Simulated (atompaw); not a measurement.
**Scattering properties, PAW (atompaw) potential for Np (Z = 93)**

* Element: Np
* Generator: atompaw 4.2.0.5
* Type: PAW
* Functional: LDA (PW92)
* Relativity: scalar-relativistic
* Frozen core: [Xe] 4f14 5d10
* Valence charge: 15
* Reference configuration: 5f4 6s2 6p6 6d1 7s0 7p0 (charge +2)
* Partial waves: 6s (bound): rc 2.65 bohr; 7s (bound, empty): rc 3.00 bohr; 6p (bound): rc 3.00 bohr; 7p (bound, empty): rc 3.00 bohr; 6d (bound): rc 3.00 bohr; 6d channel at 0.25 Ry: rc 3.00 bohr; 5f (bound): rc 1.90 bohr; 5f channel at -0.15 Ry: rc 1.90 bohr
* Local potential: troulliermartins scheme with l = 4 at 1 Ry, radius 2.90 bohr
* Core correction: smooth core density matched at 1.95 bohr
* Augmentation charge: sinc compensation charge, radius 2.25 bohr; PAW radius 3.00 bohr; waves and projectors: custom rrkj vanderbiltortho

The phase is arctan(r·u′/u) with u = r·R(r), unwrapped; energies in Ry, scanned from -7 to 5 Ry. A pole is an energy at which the radial function vanishes at the test radius. The pseudo phase is shifted by a multiple of π to meet the all-electron one at the reference energy, and phase errors are pseudo minus all-electron; the curves can meet again beyond the range given. Levels narrower than the energy grid can be missing from the lists of poles.

**Question.** For each channel, where are the poles, and over which energies does the pseudopotential scatter like the atom?

**Answer.**

| channel | radius (bohr) | reference energy (Ry) | poles, all-electron | poles, pseudo | unbroken range about the reference energy with phases within 0.05 rad | phase error 1 Ry above the reference energy (rad) |
| --- | --- | --- | --- | --- | --- | --- |
| s | 3.02 | -1.13 | -4.63, 1.34 | -4.63, 0.70, 3.06 | below 0.4 | -0.027 |
| p | 3.02 | -0.75 | -2.54, 3.13 | -2.54, 3.69 | below 4.7 | +0.043 |
| d | 3.02 | -1.07 | -0.17 | -0.17 | below 2.2 | +0.000 |
| f | 3.02 | -1.30 | -1.21, 2.86 | -1.21, 2.94 | below 4.6 | +0.000 |

Phases in the p channel:

```
E (Ry)  all-electron  pseudo
 -7.00         1.425   1.426
 -6.76         1.421   1.423
 -6.52         1.417   1.419
 -6.28         1.413   1.414
 -6.04         1.408   1.410
 -5.80         1.403   1.404
 -5.56         1.397   1.399
 -5.32         1.390   1.392
 -5.08         1.383   1.384
 -4.84         1.374   1.376
 -4.60         1.363   1.365
 -4.36         1.350   1.352
 -4.12         1.334   1.336
 -3.88         1.311   1.313
 -3.64         1.277   1.279
 -3.40         1.215   1.218
 -3.16         1.056   1.060
 -2.92        -0.062  -0.056
 -2.68        -1.440  -1.440
 -2.44        -1.627  -1.626
 -2.20        -1.700  -1.700
 -1.96        -1.748  -1.747
 -1.72        -1.788  -1.787
 -1.48        -1.827  -1.827
 -1.24        -1.872  -1.872
 -1.00        -1.928  -1.928
 -0.76        -2.004  -2.004
 -0.52        -2.116  -2.116
 -0.28        -2.301  -2.298
 -0.04        -2.636  -2.622
  0.20        -3.197  -3.159
  0.44        -3.771  -3.722
  0.68        -4.120  -4.078
  0.92        -4.311  -4.277
  1.16        -4.426  -4.395
  1.40        -4.500  -4.472
  1.64        -4.553  -4.527
  1.88        -4.593  -4.567
  2.12        -4.625  -4.598
  2.36        -4.651  -4.624
  2.60        -4.673  -4.645
  2.84        -4.692  -4.663
  3.08        -4.709  -4.679
  3.32        -4.725  -4.693
  3.56        -4.740  -4.706
  3.80        -4.755  -4.718
  4.04        -4.770  -4.730
  4.28        -4.785  -4.742
  4.52        -4.802  -4.755
  4.76        -4.819  -4.768
  5.00        -4.840  -4.785
```

Cost: the atompaw run behind this took 8.4 s of wall time on one thread (processor not recorded).
